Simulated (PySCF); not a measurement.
Identify the unknown among the candidates.

All candidates are C6H13N.

| technique | computed result |
| --- | --- |
| UV, strongest line | among the 6 lowest singlet transitions: S3 at 7.22 eV (172 nm, f = 0.038) [TDDFT wB97X-D/def2-SVPD] |
| Polarisability | 78.7 au [wB97X-D/def2-SVPD] |
| Dipole | 0.99 D [wB97X-D/def2-SVPD] |
| UV, first state | lowest singlet excitation: 6.17 eV (201 nm, f = 0.003) [TDDFT wB97X-D/def2-SVPD] |
| Rotational structure | rotational constants A, B, C: 3.949, 2.250, 2.119 GHz [PBE0-D3(BJ)/def2-SVP] |

The electronic properties come from PySCF, for the isolated species, density fitting. Levels stand in brackets. The structure is a single PBE0-D3(BJ)/def2-SVP conformer in the gas phase; no vibrational or solvent corrections.

Question: Which candidate is it?
A. `CC[C@H](C)N1CC1`
B. `CC1(C)CCCN1`
C. `NC1CCCCC1`

Answer: B. It is `CC1(C)CCCN1`. Numbering: `[CH3:1][C:2]1([CH3:3])[CH2:4][CH2:5][CH2:6][NH:7]1`. Its formula, C6H13N, gives 1 degree of unsaturation: 1 ring and 0 π bonds in the structure found. The optimised geometry has point group C1 and is an asymmetric top.

The others, at the same levels:
- `NC1CCCCC1` fails: its computed lowest singlet excitation is 6.67 eV (186 nm, f = 0.032) (against 6.17 eV), rotational constant A is 4.280 GHz (against 3.949 GHz) and smallest rotational constant is 1.611 GHz (against 2.119 GHz).
- `CC[C@H](C)N1CC1` fails: its computed lowest singlet excitation is 7.14 eV (174 nm, f = 0.045) (against 6.17 eV), static isotropic polarisability is 80.3 au (against 78.7 au) and rotational constant A is 4.785 GHz (against 3.949 GHz).

Each candidate is one conformer, not necessarily the lowest. Dipoles, sizes and rotational constants follow the conformer. The torsions of the flexible species, by atom-mapped SMILES:
- `[CH3:1][CH2:2][C@H:3]([CH3:4])[N:5]1[CH2:6][CH2:7]1`: C1–C2–C3–C4 -63°, C2–C3–N5–C6 -83°

The conformers of `CC1(C)CCCN1` and `NC1CCCCC1` aren't listed.

Wall time of the runs with 20 atoms in the input: PBE0-D3(BJ)/def2-SVP geometry optimisation (3 runs), 38 to 73 s each; TDDFT wB97X-D/def2-SVPD (3 runs), 44 s to 1.9 min each. They ran on one thread (processor not recorded). The times give a sense of scale, and aren't a controlled comparison.
